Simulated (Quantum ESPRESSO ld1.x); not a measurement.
Q: These are the eigenvalues of the occupied orbitals of an atom or ion with whole-number occupations (eV). All-electron calculation, non-relativistic Kohn-Sham, BLYP, spin-unpolarised, spherical densities, point nucleus. Program: ld1.x of Quantum ESPRESSO 7.5.

orbital  eigenvalue
1s         -87288.5
2s         -14901.2
2p         -14379.5
3s         -3650.33
3p         -3399.11
3d         -2929.79
4s         -870.186
4p         -757.561
4d         -548.649
4f         -262.567
5s         -179.501
5p         -139.104
5d         -70.9848
6s         -34.4310
6p         -24.4945

Which element is it, and in what charge state? The configuration may be excited.

A: Z = 86, radon, charge +2: Rn2+ in [Hg] 6p4. The list shows which subshells hold electrons but not how many an open one holds; the 1s level, -3207.8 hartree, gives Z - s = 80.1 by -(Z - s)^2/2, which with screening narrows Z to a few neighbours, and the depths of the outer levels then fix element, charge and occupations together.

Time and hardware: the run behind this took 0.7 s of wall time on one thread of Intel Xeon at 2.6 GHz. The host was shared, so the time is rough.
